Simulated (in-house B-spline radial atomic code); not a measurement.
**Solving the quasi-particle equation for 6d up of the copernicium ion Cn⁷⁺**

Configuration [Rn] 5f14 6d5, highest spin, start r2SCAN; correlation leaves out the 5 deepest shells. Computed with a B-spline radial code for spherical atoms: all electrons, scalar-relativistic (spin-free one-electron X2C), finite nucleus, each spin shell either full or empty, empty states to l = 9 with an (l + 1/2)⁻⁴ tail; G0W0 by contour deformation at full frequency.

The configuration is carried over from the isoelectronic series.

At the mean-field level ε = -96.938 eV the matrix elements are Σx = -37.825 eV, v_xc = -30.858 eV and Σc(ε) = -0.897 eV, and the slope of the correlation self-energy is dΣc/dω = -0.0379. The quasi-particle energy solves E = ε + Σx − v_xc + Σc(E).

What does the linearised equation give?

Z = 1/(1 − dΣc/dω) = 1/1.0379 = 0.9635. The first-order shift is Σx − v_xc + Σc(ε) = -37.825 − (-30.858) + (-0.897) = -7.864 eV, so E ≈ ε + Z × shift = -96.938 + 0.9635 × (-7.864) = -104.515 eV.

How does that compare with the full solution and with static screening?

Solving the equation at full frequency dependence gives E = -104.395 eV, where Σc = -0.490 eV and the weight is 0.911; the linearised value is off by 120 meV. Leaving Z out would give -104.802 eV. Static COHSEX puts -3.273 eV in place of Σc and gives -107.178 eV, 2.78 eV deeper.

Timing: the run behind this took 13 s on one thread of Arm Neoverse N1. The host was shared, so the time is rough.
